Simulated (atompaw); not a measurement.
**LDA (PW92) PAW (atompaw) dataset for promethium, scalar-relativistic all-electron reference.**

The input file (atompaw 4.2.0.5):

```
Pm 61
LDA-PW scalarrelativistic loggrid 2001 logderivrange -5 5 251
6 6 5 4 0 0
6 1 0
5 2 1
4 3 4
0 0 0
c
c
c
c
v
v
c
c
c
v
v
c
c
v
c
2
3.00 2.55 2.80 1.80
n
n
y
0.4
n
custom rrkj gramschmidtortho besselshape
bessel
2.30
3.00
2.95
2.35
3.00
3.00
PWSCFOUT
UPFDX 0.0125d0 UPFXMIN -7.d0 UPFZMESH 61.d0
END
```

Command:

```bash
atompaw < Pm.input > Pm.log
```

Resulting log (summary file):

```
Completed calculations for Pm (AE)

 Exchange-correlation type: LDA, Perdew-Wang correlation

 Radial integration grid is logarithmic
 r0 =   1.1058793E-04 h =   6.7458638E-03   n =      2001 rmax =   8.0000000E+01

 Scalar relativistic calculation

 AEatom converged in  36 iterations
   nz     =  61.00
   delta  =       5.184230389059E-17

 All Electron Orbital energies:
  n  l      occupancy      energy
  1  0      2.0000000E+00 -3.3064291E+03
  2  0      2.0000000E+00 -5.3807468E+02
  3  0      2.0000000E+00 -1.1774133E+02
  4  0      2.0000000E+00 -2.3780347E+01
  5  0      2.0000000E+00 -3.3327141E+00
  6  0      2.0000000E+00 -2.9933920E-01
  2  1      6.0000000E+00 -4.8078032E+02
  3  1      6.0000000E+00 -9.9751199E+01
  4  1      6.0000000E+00 -1.7861502E+01
  5  1      6.0000000E+00 -1.8692747E+00
  6  1      0.0000000E+00 -1.0288725E-01
  3  2      1.0000000E+01 -7.5031059E+01
  4  2      1.0000000E+01 -9.4963541E+00
  5  2      1.0000000E+00 -2.1892539E-01
  4  3      4.0000000E+00 -5.6561994E-01

 Total energy
   Total                    :   -20026.84947194063352

 ---
 Completed calculations for Pm (SC)

 Exchange-correlation type: LDA, Perdew-Wang correlation

 Radial integration grid is logarithmic
 r0 =   1.1058793E-04 h =   6.7458638E-03   n =      2001 rmax =   8.0000000E+01

 Scalar relativistic calculation

 SCatom converged in   2 iterations
   nz     =  61.00
   delta  =       2.327295651445E-17

 Valence Electron Orbital energies:
  n  l      occupancy      energy
   5  0      2.0000000E+00 -3.3327141E+00
   6  0      2.0000000E+00 -2.9933920E-01
   5  1      6.0000000E+00 -1.8692747E+00
   6  1      0.0000000E+00 -1.0288724E-01
   5  2      1.0000000E+00 -2.1892539E-01

 Total energy
   Total                    :   -20026.84947194530832
   Valence                  :     -498.86156469019306

 PAW parameters:
       lmax =            2
         rc =    3.0147036244253580
        irc =         1515
   rc_shape =    2.5640661720203699
    rc_vloc =    2.8180363904734564
    rc_core =    1.8054164878371330
   Vloc: truncated form - Vps(r)=A.sin(qr)/r for r<rc
   Projector type: RRKJ pseudization + Gram-Schmidt ortho.
   Bessel compensation charge shape zeroed at   2.5641E+00

 Number of basis functions     6
 No.   n  nodes  l      Energy         Cp coeff         Occ
  1    5    4    0   -0.3332714E+01  0.1000000E+01  0.2000000E+01
  2    6    5    0   -0.2993392E+00  0.8083010E+00  0.2000000E+01
  3    5    3    1   -0.1869275E+01  0.1000000E+01  0.6000000E+01
  4    6    4    1   -0.1028872E+00  0.6046389E+00  0.0000000E+00
  5    5    2    2   -0.2189254E+00  0.1000000E+01  0.1000000E+01
  6  999    3    2    0.4000000E+00  0.2889850E-01  0.0000000E+00

 Eigenvalues of overlap operator (in the basis of projectors):
    1        1.11346741E-02
    2        2.96531279E-01
    3        4.65530682E-01
    4        3.76502270E+00
    5        1.12855960E+01
    6        1.70777097E+01

 Orbital leakage outside PAW augmentation regions
   orb  is_core?  %out_of_sphere
   1 0    T           0.00
   2 0    T           0.00
   3 0    T           0.00
   4 0    T           0.00
   5 0    F           0.48
   6 0    F          78.22
   2 1    T           0.00
   3 1    T          -0.00
   4 1    T           0.00
   5 1    F           2.53
   6 1    F          93.70
   3 2    T           0.00
   4 2    T           0.00
   5 2    F          36.91
   4 3    T           0.73

 Summary of PAW energies
   Total valence energy     :   -498.86183439759606
   Smooth energy            :     29.93382539129931
   One center               :   -528.79565978889536
   Smooth kinetic           :     13.07762652495068
   Vloc energy              :     17.81391661925783
   Smooth exch-corr         :    -10.22543119899674
   One-center xc            :   -432.20303729216880
```

The run took about 18 s on one core of a shared server CPU.
